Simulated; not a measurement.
Single points on Zn(CN)2 (ZnC₂N₂).

```yaml
crystal:
  periodic: [false, false, false]
  atoms:
    - {symbol: Zn, position_ang: [0.002369, 0.002917, -0.000018]}
    - {symbol: C, position_ang: [0.004199, 0.011413, 1.890063]}
    - {symbol: N, position_ang: [-0.000596, 0.015447, 3.050969]}
    - {symbol: C, position_ang: [-0.001089, -0.009290, -1.890076]}
    - {symbol: N, position_ang: [-0.004883, -0.020487, -3.050939]}
basis:
  gaussian: {orbitals: def2-TZVPP, initial_orbitals: start.molden}
correlation: {method: ccsd_t, frozen_orbitals: {C: 1, "N": 1, Zn: 9}}
scf: {omitted_lower_state_checks: [starts]}
output: {orbitals: {seedname: orbitals}}
```

The file start.molden holds the orbitals of an earlier run on this structure, at another level or in another basis.

```sh
$ dft run in.yaml --threads 4 --pin off --events-out ev --progress --plain --max-ram 3916MiB
```

It prints (some lines left out):

```
Functional definition: HF
1245 factors; integrals over basis functions are off by at most 1.3e-3 eV
mean field evaluation 1: about -53401.0463 eV, gradient 3.2e1 eV
mean field evaluation 2: about -53402.0893 eV, gradient 1.3e0 eV
mean field evaluation 4: about -53402.6741 eV, gradient 1.9e-2 eV
mean field evaluation 8: about -53402.6742 eV, gradient 1.0e-6 eV
mean field -53402.67418830 eV, -1962.5120787875 hartree, gradient 4.3e-6 eV, S^2 0.000000; 0 other end points of the search recorded, 0 dependent functions left out
13 core orbitals not correlated: weight in the atoms' cores, before any rotation towards them, 1.000 or more for the frozen orbitals, at most 0.000 for the correlated occupied ones
reference -53402.67418830 eV, -1962.5120787875 hartree; 15, 15 occupied and 160, 160 virtual orbitals, 1245 factors
second order -31.66964778 eV of doubles, -0.00000000 eV of singles
cycle   1  -29.04291927 eV  change     2.6e0 eV  update   1.6e-1
cycle   2  -30.12416019 eV  change    -1.1e0 eV  update   5.9e-2
cycle   3  -30.32144102 eV  change   -2.0e-1 eV  update   2.4e-2
cycle   4  -30.31776190 eV  change    3.7e-3 eV  update   8.9e-3
cycle   5  -30.31484517 eV  change    2.9e-3 eV  update   2.8e-3
cycle   6  -30.31891580 eV  change   -4.1e-3 eV  update   9.2e-4
cycle   7  -30.31949325 eV  change   -5.8e-4 eV  update   2.7e-4
cycle   8  -30.31919445 eV  change    3.0e-4 eV  update   9.8e-5
cycle   9  -30.31923169 eV  change   -3.7e-5 eV  update   2.9e-5
perturbative correction -1.41223658 eV, -0.0518987372 hartree
Total energy: -53434.40565658 eV, -1963.6781887382 hartree
Checks for a lower state left out: starts
```

It took 47 s on 4 threads of Arm Neoverse V1 on a shared host, peak host memory 2.1 GiB.

First input, but with `gaussian: {orbitals: def2-SVP, initial_orbitals: start.molden}`, `hamiltonian: {xc: pbe0, dispersion: d4}` and without the key `correlation` (abridged; 0.85 s):

```
Functional definition: PBE0
mean field -53449.14308413 eV, -1964.2197792116 hartree, gradient 3.7e-5 eV, S^2 0.000000
Total energy: -53449.22396321 eV, -1964.2227514629 hartree
Checks for a lower state left out: starts
```

The first input with `gaussian: {orbitals: def2-TZVP, initial_orbitals: start.molden}`, `hamiltonian: {xc: {name: PBE-QIDH}}`, `correlation: {frozen_orbitals: {C: 1, "N": 1, Zn: 9}}` and without the key `output` (abridged; 3 s):

```
Functional definition: PBE-QIDH
mean field -53442.57452031 eV, -1963.9783889432 hartree, gradient 1.4e-6 eV, S^2 0.000000
13 core orbitals not correlated: weight in the atoms' cores, before any rotation towards them, 1.000 or more for the frozen orbitals, at most 0.000 for the correlated occupied ones
second order -33.37288964 eV of doubles, -0.00000000 eV of singles
Total energy: -53453.69882852 eV, -1964.3871997298 hartree
Checks for a lower state left out: starts
```

First input, but with `gaussian: {orbitals: def2-TZVP, initial_orbitals: start.molden}`, `hamiltonian: {xc: pbe0, dispersion: d4}` and without the key `correlation` (abridged; 1.6 s):

```
Functional definition: PBE0
mean field -53461.89855831 eV, -1964.6885342415 hartree, gradient 1.2e-5 eV, S^2 0.000000
Total energy: -53461.97944095 eV, -1964.6915066236 hartree
Checks for a lower state left out: starts
```

As the first input, with `gaussian: {orbitals: def2-SVP, initial_orbitals: start.molden}`, `hamiltonian: {xc: pbe, dispersion: d4}` and without the key `correlation` (abridged; 0.6 s):

```
Functional definition: PBE
mean field -53448.55056998 eV, -1964.1980047180 hartree, gradient 2.3e-5 eV, S^2 0.000000
Total energy: -53448.64624897 eV, -1964.2015208562 hartree
Checks for a lower state left out: starts
```

As the first input, with `gaussian: {orbitals: def2-TZVP, initial_orbitals: start.molden}`, `hamiltonian: {xc: {name: r2SCAN0}, dispersion: d4}` and without the key `correlation` (abridged; 3.2 s):

```
Functional definition: r2SCAN0
mean field -53469.55330912 eV, -1964.9698411453 hartree, gradient 1.9e-5 eV, S^2 0.000000
Total energy: -53469.58047486 eV, -1964.9708394678 hartree
Checks for a lower state left out: starts
```

The first input with `gaussian: {orbitals: def2-TZVPD, initial_orbitals: start.molden}`, `hamiltonian: {xc: pbe0, dispersion: d4}` and without the key `correlation` (abridged; 2.3 s):

```
Functional definition: PBE0
mean field -53461.92257574 eV, -1964.6894168658 hartree, gradient 1.7e-5 eV, S^2 0.000000
Total energy: -53462.00347347 eV, -1964.6923898025 hartree
Checks for a lower state left out: starts
```

Geometry: PBE0-D4/def2-SVP.

Correlated methods freeze 13 core orbitals.
